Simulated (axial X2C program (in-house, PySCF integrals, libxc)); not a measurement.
TaAt: from the spin-free to the two-component result

Calculated with an in-house relativistic program for diatomic molecules. Spin-free means the one-electron spin-free X2C Hamiltonian; two-component (2c) means X2C with spin–orbit coupling and atomic mean-field two-electron Coulomb and Gaunt terms, so the difference of the two also holds small scalar two-electron terms. Basis: At dyall-cv3z [12s14p10d5f1g], Ta dyall-cv3z [13s14p9d7f4g] (cores contracted in-house); Gaussian nuclei, density fitting, unrestricted open shells. Masses: At 209.987 u, Ta 180.948 u.

Spin-free state: M_S = 2, Λ = 1 (beyond evenly filled blocks: σα, π+α, δ+α, δ-α); fragments At + Ta.

```json
{"level": "PBE0", "Re (Å)": "2.715", "ωe (cm⁻¹)": "165.2", "De (eV)": "3.020", "μ (D)": "2.72"}
{"level": "HF", "Re (Å)": "2.822", "ωe (cm⁻¹)": "149.5", "De (eV)": "2.125", "μ (D)": "4.21"}
{"level": "MP2", "Re (Å)": "2.742", "ωe (cm⁻¹)": "163.6", "De (eV)": "2.626", "μ (D)": "n/a"}
{"level": "CCSD", "Re (Å)": "2.762", "ωe (cm⁻¹)": "159.3", "De (eV)": "2.422", "μ (D)": "n/a"}
{"level": "CCSD(T)", "Re (Å)": "2.759", "ωe (cm⁻¹)": "159.4", "De (eV)": "2.510", "μ (D)": "n/a"}
{"level": "TPSSh", "Re (Å)": "2.716", "ωe (cm⁻¹)": "164.0", "De (eV)": "3.073", "μ (D)": "2.48"}
```

Correlated methods: 12 electrons correlated (number of frozen shells: At 5 s, 4 p, 3 d, 1 f; Ta 5 s, 4 p, 2 d, 1 f), 350 virtual spin orbitals or spinors in MP2, 125 natural virtuals in coupled cluster.

Dipoles are positive if Ta is the positive end.

Two-component determinant lowest at the distance of the search:

Ω = 1 (⟨Sz⟩ = 1.98, ⟨Lz⟩ = -0.98 at HF); fragments At + Ta.

```
  level  Re (Å)  ωe (cm⁻¹)  De (eV)  μ (D)
   PBE0   2.726      160.7      n/a   2.24
     HF   2.830      146.3      n/a   3.83
    MP2   2.750      160.5      n/a    n/a
   CCSD   2.770      156.1      n/a    n/a
CCSD(T)   2.768      156.2    1.639    n/a
  TPSSh   2.727      159.3      n/a   1.95
```

Question: From the two tables, how do the constants change at the CCSD(T) level (2c against spin-free)?

Answer: At the CCSD(T) level Re goes up by 0.009 Å and ωe decreases by 3.2 cm⁻¹; De changes by -0.871 eV.

The state is a single determinant with fixed occupations, the lowest that a limited PBE0 search found. Dissociation energies refer to the lowest single-determinant-based atoms at the same level and basis. De is not given where an atomic determinant may have missed its ground term or J level, or where the truncated virtual space spoils (T). Density functionals use the spin component along the axis (collinear). Coupled cluster ran in a truncated set of natural virtual spinors; the MP2 energy of the rest was added. (T) has no such correction and the atoms are truncated less, which lowers De at CCSD(T) by a hundredth of an eV or more. PBE0 can misorder states that lie within some tenths of an eV, so this need not be the ground state of the molecule. The nearest other spin-free determinant of the search, M_S = 2, Λ = 2, lies 0.09 eV up at the distance of the search. The functionals have no current-density term, which raises determinants with orbital currents, atoms included. With several unpaired electrons one determinant need not be a pure state. The outer-core s and p shells of the metal are frozen in the correlated rows, which leaves out core–valence correlation; for alkali and alkaline-earth bonds that tends to lengthen them. Open-shell Ω = 0 determinants with evenly filled partner blocks cannot be reached by this program, so the Ω shown need not be the lowest component. Some points did not converge and are left out. The stretched end of a curve changes character and is left out. With the outer-core shells frozen, correlated bond lengths of heavy atoms tend to come out a few hundredths of an ångström too long.

Time and hardware: 10 timed runs behind this (inputs of 2 atoms) took 16 s to 5.8 min of wall time each (median 40 s), on 2 threads of Arm Neoverse V1. The hosts were shared with other jobs, which can slow a run.
